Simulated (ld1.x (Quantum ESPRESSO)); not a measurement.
# PBE ultrasoft dataset for cobalt, scalar-relativistic all-electron reference.

ld1.x (Quantum ESPRESSO) 7.5 was run on this input:

```
&input
   title='Co', zed=27., rel=1, dft='PBE', iswitch=3,
   config='[Ar] 3d6 4s0 4p0',
   nld=3, rlderiv=2.05, eminld=-5.0, emaxld=5.0, deld=0.02
 /
 &inputp
   pseudotype=3, tm=.true., lloc=-1, rcloc=1.65,
   nlcc=.false.,
   file_pseudopw='Co.UPF', file_wfcaegen='ae.wfc', file_wfcncgen='nc.wfc', file_beta='beta', file_chi='chi', file_wfcusgen='us.wfc'
 /
6
4S  1  0   0.00   0.00  1.45  1.55  0.0
4S  1  0   0.00  -1.30  1.45  1.55  0.0
4P  2  1   0.00   0.00  1.25  1.70  0.0
4P  2  1   0.00  -0.90  1.25  1.70  0.0
3D  3  2   6.00   0.00  1.55  1.90  0.0
3D  3  2   0.00  -2.95  1.55  1.90  0.0
 &test
   configts(1)='3d6 4s0 4p0'
 /
```

Command:

```bash
ld1.x < Co.in > Co.out
```

Output (shortened: banner, matrices, multipoles, cross overlaps and the repeated all-electron block are left out):

```
Program LD1 v.7.5
     --------------------------- All-electron run ----------------------------

     Co
     scalar relativistic calculation

     atomic number is 27.00
     dft =PBE   lsd =0 sic =0 latt =0  beta=0.20 tr2=1.0E-14
     Exchange-correlation= PBE
                           (   1   4   3   4   0   0   0)
     mesh =1193 r(mesh) =  99.89935 a.u. xmin = -7.00 dx = 0.01250
     1 Ry =  13.60569312 eV, c = 137.03599908

     n l     nl                  e(Ry)          e(Ha)          e(eV)
     1 0     1S 1( 2.00)      -560.9633      -280.4816     -7632.2941
     2 0     2S 1( 2.00)       -68.9644       -34.4822      -938.3089
     2 1     2P 1( 6.00)       -59.4775       -29.7388      -809.2332
     3 0     3S 1( 2.00)       -10.3448        -5.1724      -140.7477
     3 1     3P 1( 6.00)        -7.6264        -3.8132      -103.7622
     3 2     3D 1( 6.00)        -3.3197        -1.6598       -45.1663
     4 0     4S 1( 0.00)        -2.3815        -1.1907       -32.4014
     4 1     4P 1( 0.00)        -1.8234        -0.9117       -24.8088

     final scf error:  3.0E-15 reached in  21 iterations

     Etot =   -2781.761040 Ry,   -1390.880520 Ha,  -37847.787048 eV

     Ekin =    2817.856825 Ry,    1408.928412 Ha,   38338.895223 eV
     Encl =   -6596.433992 Ry,   -3298.216996 Ha,  -89749.056603 eV
     Eh   =    1113.407850 Ry,     556.703925 Ha,   15148.685525 eV
     Exc  =    -116.591722 Ry,     -58.295861 Ha,   -1586.311193 eV

     normalization and overlap integrals

     s(1S/1S) =  1.000000  <r> =   0.0562  <r2> =    0.0042  r(max) =   0.0366
     s(2S/2S) =  1.000000  <r> =   0.2554  <r2> =    0.0770  r(max) =   0.2131
     s(2P/2P) =  1.000000  <r> =   0.2250  <r2> =    0.0622  r(max) =   0.1723
     s(3S/3S) =  1.000000  <r> =   0.7682  <r2> =    0.6803  r(max) =   0.6648
     s(3P/3P) =  1.000000  <r> =   0.8052  <r2> =    0.7621  r(max) =   0.6731
     s(3D/3D) =  1.000000  <r> =   0.9402  <r2> =    1.1175  r(max) =   0.6565
     s(4S/4S) =  1.000000  <r> =   2.1901  <r2> =    5.4071  r(max) =   1.9477
     s(4P/4P) =  1.000000  <r> =   2.5119  <r2> =    7.1377  r(max) =   2.2348

     ------------------------ End of All-electron run ------------------------

     --------------------- Generating US pseudopotential ---------------------

      Generating local potential from pseudized AE potential:
      Matching radius rcloc =   1.6500

      Local pseudo, rcloc= 1.656 Estimated cut-off energy=     8.34 Ry

      Wfc   4S  rcut= 1.461  Using Troullier-Martins method
      Wfc-us  4S rcutus= 1.536  Estimated cut-off energy=    50.04 Ry

      Wfc   4S  rcut= 1.461  Using Troullier-Martins method
      Wfc-us  4S rcutus= 1.536  Estimated cut-off energy=    17.67 Ry

      Wfc   4P  rcut= 1.258  Using Troullier-Martins method
      Wfc-us  4P rcutus= 1.698  Estimated cut-off energy=    23.97 Ry

      Wfc   4P  rcut= 1.258  Using Troullier-Martins method
      Wfc-us  4P rcutus= 1.698  Estimated cut-off energy=    25.00 Ry

      Wfc   3D  rcut= 1.536  Using Troullier-Martins method
      Wfc-us  3D rcutus= 1.924  Estimated cut-off energy=    32.57 Ry

      Wfc   3D  rcut= 1.536  Using Troullier-Martins method
      Wfc-us  3D rcutus= 1.924  Estimated cut-off energy=    47.44 Ry

     ------------------- End of pseudopotential generation -------------------

     Computing logarithmic derivative in   2.06047

       Warning: n=1, l=0 expected 0 nodes, found 1
       Setting wfc to zero for this iteration
       (This warning will only be printed once per wavefunction)

       Zero norm: self consistency problem; state:  2 (l=  0, j=0.0)

       Warning: n=2, l=1 expected 0 nodes, found 1
       Setting wfc to zero for this iteration
       (This warning will only be printed once per wavefunction)

       Zero norm: self consistency problem; state:  3 (l=  1, j=0.0)
     Computing logarithmic derivative in   2.06047
     Computing the partial wave expansion
     R is outside the sphere for l=    0 j= 0.00
     R is outside the sphere for l=    0 j= 0.00
     R is outside the sphere for l=    1 j= 0.00
     R is outside the sphere for l=    1 j= 0.00
     R is outside the sphere for l=    2 j= 0.00
     R is outside the sphere for l=    2 j= 0.00

     ---------------------- Testing the pseudopotential ----------------------

     Co
     scalar relativistic calculation

     atomic number is 27.00   valence charge is  9.00
     dft =PBE   lsd =0 sic =0 latt =0  beta=0.20 tr2=1.0E-14
     mesh =1193 r(mesh) =  99.89935 xmin = -7.00 dx = 0.01250

     n l     nl             e AE (Ry)        e PS (Ry)    De AE-PS (Ry)
     3 2     3D   1( 6.00)       -3.31966       -3.31966        0.00000
     1 0     4S   1( 0.00)       -2.38146       -2.38146        0.00000
     2 1     4P   1( 0.00)       -1.82341       -1.82341        0.00000

     eps = 1.3E-15  iter =  3

     Etot =   -2781.761040 Ry,   -1390.880520 Ha,  -37847.787048 eV
     Etotps =   -51.091370 Ry,     -25.545685 Ha,    -695.133499 eV

     Ekin =      10.866315 Ry,       5.433158 Ha,     147.843750 eV
     Encl =    -110.997269 Ry,     -55.498635 Ha,   -1510.194785 eV
     Ehrt =      33.541055 Ry,      16.770527 Ha,     456.349298 eV
     Ecxc =      -8.157065 Ry,      -4.078533 Ha,    -110.982525 eV
     Epseu=      23.655595 Ry,      11.827797 Ha,     321.850762 eV

     ---------------------- End of pseudopotential test ----------------------
```

Note: ghost state, extra bound levels that the all-electron valence spectrum of the same l lacks: p at -48.9 eV (s not tested). A true bound ghost makes a file unfit for plane-wave use. Its overlap operator is not positive definite in a basis up to 400 Ry (lowest eigenvalue s -0.12), so the file is unfit for use: the generalised eigenproblem breaks down once the basis is large enough, and its test numbers describe a broken file.

Generation and configuration tests took about 1.7 s on one core of a shared server CPU.

Transferability test of the new file with ld1.x, input:

```
&input
   title='Co', zed=27., rel=1, dft='PBE', iswitch=2,
   config='[Ar] 3d6 4s0 4p0'
 /
 &test
   file_pseudo='Co.UPF', nconf=8,
   configts(1)='3d6 4s0 4p0',
   configts(2)='3d7 4s2 4p0',
   configts(3)='3d7 4s1 4p0',
   configts(4)='3d7 4s0 4p0',
   configts(5)='3d7.5 4s1.5 4p0',
   configts(6)='3d8 4s0 4p0',
   configts(7)='3d6 4s2 4p1',
   configts(8)='3d7 4s1 4p1'
 /
```

```bash
ld1.x < Co.test.in > Co.test.out
```

Pseudopotential blocks of its output, shortened (energy terms left out; the distinct warnings before each block abridged to one line each):

```
     Warning: n=1, l=0 expected 0 nodes, found 1
     Warning: n=2, l=1 expected 0 nodes, found 1
     ---------------------- Testing the pseudopotential ----------------------

     n l     nl             e AE (Ry)        e PS (Ry)    De AE-PS (Ry)
     3 2     3D   1( 6.00)       -3.31966       -3.31966        0.00000
     1 0     4S   1( 0.00)       -2.38146       -2.38146        0.00000
     2 1     4P   1( 0.00)       -1.82341       -1.82341        0.00000

     eps = 1.3E-15  iter =  3

     Etot =   -2781.761040 Ry,   -1390.880520 Ha,  -37847.787048 eV
     Etotps =   -51.091370 Ry,     -25.545685 Ha,    -695.133499 eV

     ---------------------- End of pseudopotential test ----------------------

          BEWARE! Errors in PS-KS equations
     Warning: n=3, l=2 expected 0 nodes, found 1
     ---------------------- Testing the pseudopotential ----------------------

     n l     nl             e AE (Ry)        e PS (Ry)    De AE-PS (Ry)
     3 2     3D   1( 7.00)       -0.60298       -0.68806        0.08508  !
     1 0     4S   1( 2.00)       -0.40202       -0.40202        0.00000
     2 1     4P   1( 0.00)       -0.09383       -0.09383        0.00000

     eps = 5.6E-15  iter = 25

     Etot =   -2786.294851 Ry,   -1393.147426 Ha,  -37909.472698 eV
     Etotps =    -5.620477 Ry,      -2.810238 Ha,     -76.470483 eV
     dEtot_ae =      -4.533812 Ry
     dEtot_ps =      45.470893 Ry,   Delta E=     -50.004705 Ry

     ---------------------- End of pseudopotential test ----------------------

          BEWARE! Errors in PS-KS equations
     ---------------------- Testing the pseudopotential ----------------------

     n l     nl             e AE (Ry)        e PS (Ry)    De AE-PS (Ry)
     3 2     3D   1( 7.00)       -1.24646       -1.98607        0.73961  !
     1 0     4S   1( 1.00)       -0.93803       -0.93803        0.00000
     2 1     4P   1( 0.00)       -0.54886       -0.54886        0.00000

     eps = 8.5E-15  iter = 35

     Etot =   -2785.631149 Ry,   -1392.815574 Ha,  -37900.442564 eV
     Etotps =   -54.663085 Ry,     -27.331542 Ha,    -743.729156 eV
     dEtot_ae =      -3.870109 Ry
     dEtot_ps =      -3.571715 Ry,   Delta E=      -0.298394 Ry

     ---------------------- End of pseudopotential test ----------------------

          ---------------------- Testing the pseudopotential ----------------------

     n l     nl             e AE (Ry)        e PS (Ry)    De AE-PS (Ry)
     3 2     3D   1( 7.00)       -1.98916       -1.98607       -0.00310
     1 0     4S   1( 0.00)       -1.53869       -1.53869        0.00000
     2 1     4P   1( 0.00)       -1.07841       -1.07841        0.00000

     eps = 5.9E-15  iter = 18

     Etot =   -2784.397424 Ry,   -1392.198712 Ha,  -37883.656885 eV
     Etotps =   -53.725053 Ry,     -26.862527 Ha,    -730.966585 eV
     dEtot_ae =      -2.636384 Ry
     dEtot_ps =      -2.633683 Ry,   Delta E=      -0.002701 Ry

     ---------------------- End of pseudopotential test ----------------------

          BEWARE! Errors in PS-KS equations
     ---------------------- Testing the pseudopotential ----------------------

     n l     nl             e AE (Ry)        e PS (Ry)    De AE-PS (Ry)
     3 2     3D   1( 7.50)       -0.44423       -0.00021       -0.44402  !
     1 0     4S   1( 1.50)       -0.35944       -0.35944        0.00000
     2 1     4P   1( 0.00)       -0.07538       -0.07538        0.00000

     eps = 1.4E-17  iter = 26

     Etot =   -2786.365447 Ry,   -1393.182723 Ha,  -37910.433198 eV
     Etotps =    -0.540735 Ry,      -0.270367 Ha,      -7.357072 eV
     dEtot_ae =      -4.604407 Ry
     dEtot_ps =      50.550635 Ry,   Delta E=     -55.155042 Ry

     ---------------------- End of pseudopotential test ----------------------

          BEWARE! Errors in PS-KS equations
     ---------------------- Testing the pseudopotential ----------------------

     n l     nl             e AE (Ry)        e PS (Ry)    De AE-PS (Ry)
     3 2     3D   1( 8.00)       -0.89978       -0.89978        0.00000
     1 0     4S   1( 0.00)       -0.82023       -0.82023        0.00000
     2 1     4P   1( 0.00)       -0.46842       -0.46842        0.00000

     eps = 3.5E-30  iter =  3

     Etot =   -2785.819239 Ry,   -1392.909620 Ha,  -37903.001666 eV
     Etotps =    -7.198228 Ry,      -3.599114 Ha,     -97.936880 eV
     dEtot_ae =      -4.058200 Ry
     dEtot_ps =      43.893142 Ry,   Delta E=     -47.951341 Ry

     ---------------------- End of pseudopotential test ----------------------
```

The test run then stopped with an error in chargeps: “negative rho”.
